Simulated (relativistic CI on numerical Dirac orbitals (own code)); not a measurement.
**Energy levels of Pa LI**

Calculated at this level of theory: Dirac-Coulomb-Breit CI, orbitals from a KLI potential per configuration, model QED (radiative potential, 1s self-energy scaled to tabulated hydrogen-like ionisation energies), unscaled Slater integrals (own radial code, finite nucleus).

Configuration list (outside the closed core [Ar] 3d10): 4s2 4p6 4d5, 4s2 4p6 4d4 4f, 4s2 4p5 4d6, 4s 4p6 4d5 4f, 4p6 4d7, 4p5 4d8, 4s2 4p6 4d3 5s2, 4s2 4p6 4d2 4f 5s2, 4s 4p6 4d3 4f 5s2. Double excitations out of closed p, d and f shells are left out; levels of such configurations are missing from the list, as are those of other unlisted configurations, and high levels can miss mixing partners.

The lowest level is 4s2 4p6 4d5 2D_5/2, with 27 % of that term; Hund's rules for 4s2 4p6 4d5 give 6S with J = 5/2, of which the calculation keeps J, while another term leads.

| No. | Configuration | Term | J | E (cm⁻¹) | % | Landé g |
| --- | --- | --- | --- | --- | --- | --- |
| 1 | 4s2 4p6 4d5 | 2D | 5/2 | 0 | 27 | 1.253 |
| 2 | 4s2 4p6 4d5 | 6S | 5/2 | 373901 | 32 | 1.330 |
| 3 | 4s2 4p6 4d5 | 4G | 7/2 | 426843 | 31 | 1.168 |
| 4 | 4s2 4p6 4d5 | 4D | 3/2 | 434458 | 38 | 1.134 |
| 5 | 4s2 4p6 4d5 | 2H | 11/2 | 436314 | 46 | 1.096 |
| 6 | 4s2 4p6 4d5 | 2G | 9/2 | 459472 | 35 | 1.131 |
| 7 | 4s2 4p6 4d5 | 2D | 5/2 | 476860 | 38 | 1.126 |
| 8 | 4s2 4p6 4d5 | 4P | 1/2 | 495138 | 37 | 1.749 |
| 9 | 4s2 4p6 4d5 | 2F | 7/2 | 495428 | 40 | 1.063 |
| 10 | 4s2 4p6 4d5 | 2D | 3/2 | 574792 | 65 | 0.805 |
| 11 | 4s2 4p6 4d5 | 6S | 5/2 | 794991 | 38 | 1.330 |
| 12 | 4s2 4p6 4d5 | 4D | 7/2 | 837002 | 52 | 1.210 |
| 13 | 4s2 4p6 4d5 | 4G | 11/2 | 841771 | 51 | 1.094 |
| 14 | 4s2 4p6 4d5 | 4G | 9/2 | 849743 | 64 | 1.144 |
| 15 | 4s2 4p6 4d5 | 2I | 13/2 | 868145 | 100 | 1.070 |
| 16 | 4s2 4p6 4d5 | 4D | 1/2 | 868402 | 79 | 0.430 |
| 17 | 4s2 4p6 4d5 | 4P | 3/2 | 875748 | 54 | 1.162 |
| 18 | 4s2 4p6 4d5 | 2F | 5/2 | 881084 | 42 | 1.022 |
| 19 | 4s2 4p6 4d5 | 2H | 9/2 | 906320 | 53 | 1.103 |
| 20 | 4s2 4p6 4d5 | 2G | 7/2 | 918306 | 61 | 0.986 |
| 21 | 4s2 4p6 4d5 | 4F | 5/2 | 923274 | 66 | 1.052 |
| 22 | 4s2 4p6 4d5 | 2D | 3/2 | 927303 | 83 | 0.863 |
| 23 | 4s2 4p6 4d5 | 4P | 1/2 | 953832 | 48 | 1.745 |
| 24 | 4s2 4p6 4d5 | 2G | 7/2 | 956225 | 49 | 1.030 |
| 25 | 4s2 4p6 4d5 | 2G | 9/2 | 994551 | 81 | 1.104 |
| 26 | 4s2 4p6 4d5 | 2P | 3/2 | 1058779 | 74 | 1.181 |
| 27 | 4s2 4p6 4d5 | 2D | 5/2 | 1078438 | 82 | 1.178 |
| 28 | 4s2 4p6 4d5 | 4P | 5/2 | 1265774 | 33 | 1.252 |
| 29 | 4s2 4p6 4d5 | 2F | 7/2 | 1309076 | 28 | 1.183 |
| 30 | 4s2 4p6 4d5 | 2H | 11/2 | 1318908 | 54 | 1.074 |
| 31 | 4s2 4p6 4d5 | 4D | 3/2 | 1320222 | 32 | 1.013 |
| 32 | 4s2 4p6 4d5 | 2G | 9/2 | 1347858 | 50 | 1.117 |
| 33 | 4s2 4p6 4d5 | 2D | 5/2 | 1369191 | 57 | 1.111 |
| 34 | 4s2 4p6 4d5 | 2G | 7/2 | 1382629 | 49 | 1.022 |
| 35 | 4s2 4p6 4d5 | 2P | 1/2 | 1411144 | 43 | 1.383 |
| 36 | 4s2 4p6 4d5 | 2D | 3/2 | 1484320 | 74 | 0.856 |
| 37 | 4s2 4p6 4d5 | 2D | 5/2 | 1773527 | 36 | 1.160 |
| 38 | 4d4(3P) 4f | 4G° | 5/2 | 2141300 | 28 | 0.845 |
| 39 | 4p5 4d6(3F) | 4G° | 11/2 | 2218484 | 43 | 1.275 |
| 40 | 4p5 4d6(3P) | 4D° | 7/2 | 2232733 | 26 | 1.249 |
| 41 | 4p5 4d6(1D) | 2D° | 5/2 | 2253510 | 31 | 1.256 |
| 42 | 4p5 4d6(3F) | 4F° | 9/2 | 2271987 | 39 | 1.254 |
| 43 | 4p5 4d6(1D) | 2P° | 1/2 | 2315444 | 40 | 1.150 |
| 44 | 4p5 4d6(3P) | 4D° | 7/2 | 2343518 | 27 | 1.227 |
| 45 | 4p5 4d6(3F) | 2D° | 5/2 | 2376733 | 16 | 1.177 |
| 46 | 4p5 4d6(3F) | 2F° | 7/2 | 2382070 | 15 | 1.150 |
| 47 | 4p5 4d6(1S) | 2P° | 3/2 | 2386892 | 18 | 1.447 |
| 48 | 4p5 4d6(1S) | 2P° | 3/2 | 2408178 | 36 | 1.329 |
| 49 | 4d4(5D) 4f | 6H° | 5/2 | 2524233 | 24 | 0.929 |
| 50 | 4d4(5D) 4f | 6H° | 7/2 | 2538143 | 27 | 0.944 |
| 51 | 4d4(3P) 4f | 4F° | 3/2 | 2541726 | 37 | 0.621 |
| 52 | 4d4(1G) 4f | 2I° | 11/2 | 2549816 | 26 | 0.953 |
| 53 | 4d4(3F) 4f | 4I° | 9/2 | 2563527 | 24 | 0.939 |
| 54 | 4d4(1D) 4f | 2G° | 7/2 | 2586049 | 21 | 1.019 |
| 55 | 4d4(1D) 4f | 2F° | 5/2 | 2589644 | 27 | 0.972 |
| 56 | 4d4(3F) 4f | 2G° | 9/2 | 2591261 | 24 | 1.055 |
| 57 | 4d4(1G) 4f | 2K° | 13/2 | 2594364 | 25 | 0.995 |
| 58 | 4d4(1D) 4f | 2D° | 3/2 | 2604152 | 21 | 1.109 |
| 59 | 4p5 4d6(5D) | 6F° | 9/2 | 2616405 | 39 | 1.333 |
| 60 | 4d4(3D) 4f | 4P° | 1/2 | 2617798 | 27 | 1.651 |
| 61 | 4p5 4d6(5D) | 6F° | 11/2 | 2623008 | 43 | 1.239 |
| 62 | 4p5 4d6(5D) | 6P° | 7/2 | 2626430 | 12 | 1.259 |
| 63 | 4d4(3G) 4f | 4H° | 7/2 | 2636137 | 20 | 1.024 |
| 64 | 4p5 4d6(5D) | 4F° | 5/2 | 2636936 | 14 | 1.234 |
| 65 | 4p5 4d6(3G) | 4H° | 13/2 | 2642540 | 62 | 1.170 |
| 66 | 4s2 4p6 4d4 4f | 4G° | 9/2 | 2646160 | 13 | 1.120 |
| 67 | 4s2 4p5 4d6 | 4D° | 3/2 | 2651137 | 17 | 1.213 |
| 68 | 4p5 4d6(5D) | 4P° | 5/2 | 2656684 | 21 | 1.173 |
| 69 | 4p5 4d6(5D) | 6D° | 9/2 | 2660554 | 14 | 1.139 |
| 70 | 4d4(3F) 4f | 4G° | 5/2 | 2661806 | 22 | 0.953 |

Energies count from the lowest computed level; ° marks odd parity. Percentages are summed over parent terms; the parents shown are those of the largest component, closed shells are left out there.

The mean weight of the leading LS term, summed over parents, in these 70 levels is 40 %, and that of the leading jj configuration (from the same eigenvectors) 91 %, so jj coupling describes them better and the LS labels are nominal.

At this charge energies of transitions that change n are usually good to better than 1 %, and those within a shell (Δn = 0) to a few per cent.

LS names give the leading component of a level, which can be under half, so a name can repeat, a term be missing and a line seem to break the LS rules.

Timing: the calculation behind this took 2 s of wall time on one thread of Arm Neoverse N1. The host was shared, so the time is rough.
